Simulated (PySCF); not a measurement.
Unrelated species, one level of theory. Method: TDDFT CAM-B3LYP/def2-SVPD, vertical, gas phase, core orbitals frozen in the response in PySCF. Geometries: GFN2-xTB; one conformer of each isolated species. Triplets are in the Tamm–Dancoff approximation. 'Strongest' means the level of largest summed f among the lowest 8 singlets; it needn't be the same kind of state in each.

Task: Rank by computed lowest singlet excitation energy, lowest first.
A. `C=C[SiH2]P[SiH2]Cl`
B. `CC1=CC=C[SiH2]1`
C. `C#CC(=C=S)[SiH2]C#CC`
D. `CS[Si@](C)([SiH3])C#N`

Result: C (2.50 eV), B (4.28 eV), D (5.06 eV), A (6.20 eV).

```tsv
SMILES	S1 (eV)	α (au)	LUMO (eV)	HOMO (eV)	first f ≥ 0.01 (nm)	f (strongest)	S1 mainly
C#CC(=C=S)[SiH2]C#CC	2.50	133.4	-1.16	-7.52	263	0.12	H→L (96%)
CC1=CC=C[SiH2]1	4.28	81.8	-0.19	-7.61	290	0.08	H→L (98%)
CS[Si@](C)([SiH3])C#N	5.06	115.5	0.00	-8.40	245	0.09	H→L (90%)
C=C[SiH2]P[SiH2]Cl	6.20	115.6	0.50	-8.61	200	0.20	H→L+2 (68%)
```

H and L stand for HOMO and LUMO.

- `C#CC(=C=S)[SiH2]C#CC`: Löwdin shares by element: HOMO carbon 50% or more, sulfur 34% (atoms not listed hold the other 16%); LUMO carbon 46% or more, sulfur 39%, silicon 7%.
- `CC1=CC=C[SiH2]1`: Löwdin shares by element: HOMO carbon 83% or more (atoms not listed hold the other 17%); LUMO carbon 72% or more (atoms not listed hold the other 28%).
- `CS[Si@](C)([SiH3])C#N`: Löwdin shares by element: HOMO sulfur 69%, silicon 12%, carbon 10% or more; LUMO silicon 33%, sulfur 21%, carbon 13% or more (atoms not listed hold the other 32%).
- `C=C[SiH2]P[SiH2]Cl`: Löwdin shares by element: HOMO phosphorus 61%, silicon 17%, chlorine 10%; LUMO carbon 52%, silicon 11% or more, hydrogen 5% or more (atoms not listed hold the other 31%).

Timing: 4 timed runs behind this (TDDFT CAM-B3LYP/def2-SVPD; inputs of 14 to 16 atoms) took 48 s to 2.3 min of wall time each, on one thread of Arm Neoverse N1. The hosts were shared with other jobs.
